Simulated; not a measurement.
A set of 12 reactions (isomerisation), with CCSD(T)/CBS values in kJ/mol:

```tsv
reaction	ΔE
`CC1[SiH2]B1O` → `C=C(O)B[SiH3]`	118.4
`C[CH2][AlH][SiH3]` → `C[SiH](C)[AlH2]`	-42.3
`C/C(S)=C/N` → `CNC(C)=S`	-31.2
`CNC(S)S` → `CNCSS`	-31.9
`OC(O)O[SiH3]` → `OCO[SiH2]O`	-140.7
`C[SiH]1CO[SiH2]1` → `O[Si]1([SiH3])CC1`	7.7
`C1=N[SiH2]C1` → `C#C[SiH2]N`	-20.2
`C[SiH](F)C=N` → `C[SiH2]/N=C/F`	112.6
`OB(F)[SiH2]S` → `OB(F)S[SiH3]`	-80.2
`NB[Se][SiH3]` → `[SiH3]NB[SeH]`	16.7
`O[SiH2]N[SiH2][SiH3]` → `[SiH3]N[SiH2]O[SiH3]`	-106.3
`FC1[SiH2]C[SiH2]1` → `F[C@H]1C[Si@H]1[SiH3]`	103.8
```

Isolated molecules relaxed with PBE0-D4/def2-TZVP; ΔE leaves out vibrations. CCSD(T)/CBS adds triple-zeta CCSD(T) − MP2 to the extrapolated MP2 energy (def2 sets, frozen cores). Double bonds are as drawn, so ΔE can hold a change between cis and trans. DFT in def2-TZVPP. B3LYP here is the variant with VWN-RPA as its local correlation; programs differ in this. For Se outer-core shells are correlated without core-valence functions, which leaves a few kJ/mol of doubt a bond. Scalar relativity is left out up to krypton. Each species was taken in one conformer, which may not be the lowest.

Q: Give the mean, mean absolute and largest difference (level minus CCSD(T)/CBS, kJ/mol) for: PBE-D4, r2SCAN-D4, PBE0-D4, B3LYP-D4, ωB97X-V, B2PLYP, PBE, HF/def2-TZVPP, CCSD/def2-TZVPP, HF/def2-QZVPP, MP2/def2-QZVPP, SCS-MP2/def2-QZVPP, MP2/CBS(def2), CCSD/CBS(def2). (An estimate is asked.)

A: the program gave:
```tsv
level	mean	mean absolute	largest
PBE-D4	3.5	11.9	28.7
r2SCAN-D4	-0.6	7.2	16.3
PBE0-D4	3.9	9.7	30.6
B3LYP-D4	-2.8	4.8	-13.4
ωB97X-V	1.7	5.7	24.3
B2PLYP	-3.4	3.9	-11.0
PBE	2.9	12.3	27.5
HF/def2-TZVPP	-8.4	11.0	-31.2
CCSD/def2-TZVPP	-0.7	2.5	-6.1
HF/def2-QZVPP	-8.7	11.2	-34.1
MP2/def2-QZVPP	-1.0	5.3	16.0
SCS-MP2/def2-QZVPP	-2.5	3.9	-14.0
MP2/CBS(def2)	-0.8	5.6	17.0
CCSD/CBS(def2)	-0.4	1.3	-4.3
```

The largest T1 diagnostic in the set is 0.015, for `CNC(C)=S` (customary mark 0.02).

CCSD(T)/CBS is a level of theory with its own doubt, and the functionals carry their triple-zeta basis error, so these figures describe this set and don't rank the functionals.

Wall times of runs on species here (9 to 14 atoms): PBE-D4/def2-TZVPP single point (24 runs), 1.6 to 6 s each on 2 to 4 threads, plus one NVIDIA H100 GPU for 2 of the runs; r2SCAN-D4/def2-TZVPP single point (24 runs), 2.5 to 8.5 s each on 2 to 4 threads, plus one NVIDIA H100 GPU for 2 of the runs; MP2/def2-QZVPP single point (24 runs), 7 to 39 s each on 2 to 4 threads, plus one NVIDIA H100 GPU for 2 of the runs; PBE0-D4/def2-TZVP vibrational analysis (5 runs), 99 s to 4.1 min each on 2 to 4 threads. They ran on various AMD EPYC, Arm Neoverse and Intel Xeon processors (where recorded). Some hosts and some GPUs were shared with other jobs. The program was a development build.
